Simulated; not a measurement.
All-electron atom: Lr4+ in [Hg] 5f13 6p5.75 6d0.25 (fractional occupations, a model configuration).

Calculated with a radial shooting solver on a logarithmic mesh with Libxc functionals: Dirac Kohn-Sham, LDA (Slater exchange, Perdew-Wang correlation), spin-unpolarised, spherical densities, point nucleus; open shells fill j = l - 1/2 first.

Energy parts (eV):
| part | energy |
|---|---|
| total | -1027600.82 |
| kinetic | 1366088.50 |
| electron-nucleus | -2749957.24 |
| Hartree | 371924.46 |
| exchange-correlation | -15656.55 |

Orbitals (lengths in bohr, moments of r in powers of bohr):
orbital	occ.	eigenvalue (eV)	<r>
1s1/2	2	-153782.0	0.01139
2s1/2	2	-30078.18	0.04692
2p1/2	2	-29088.07	0.03732
2p3/2	4	-22249.07	0.04919
3s1/2	2	-7885.489	0.1231
3p1/2	2	-7439.606	0.1149
3p3/2	4	-5817.546	0.1361
3d3/2	4	-5151.940	0.1165
3d5/2	6	-4848.607	0.1226
4s1/2	2	-2167.102	0.2652
4p1/2	2	-1960.780	0.2620
4p3/2	4	-1514.329	0.3021
4d3/2	4	-1199.561	0.2948
4d5/2	6	-1122.004	0.3061
4f5/2	6	-706.8527	0.2873
4f7/2	8	-684.9238	0.2927
5s1/2	2	-542.2022	0.5345
5p1/2	2	-455.7446	0.5491
5p3/2	4	-336.2425	0.6324
5d3/2	4	-212.5434	0.6853
5d5/2	6	-195.0654	0.7130
6s1/2	2	-113.8598	1.157
6p1/2	2	-86.9480	1.269
6p3/2	3.75	-66.7446	1.508
5f5/2	6	-56.9860	0.9405
5f7/2	7	-54.1788	0.9672
6d3/2	0.25	-37.3923	1.983
6d5/2	0	-35.7266	2.068

The highest occupied level is 6d3/2 at -37.392 eV. The density falls to 0.001 e/bohr^3 at r = 3.15 bohr. Summed over all electrons, <r^2> = 43.60 bohr^2, which gives a Langevin (diamagnetic) susceptibility term of -34.5 x 10^-6 cm^3/mol.

The run behind this needed 0.31 s of wall time on one thread (processor not recorded).
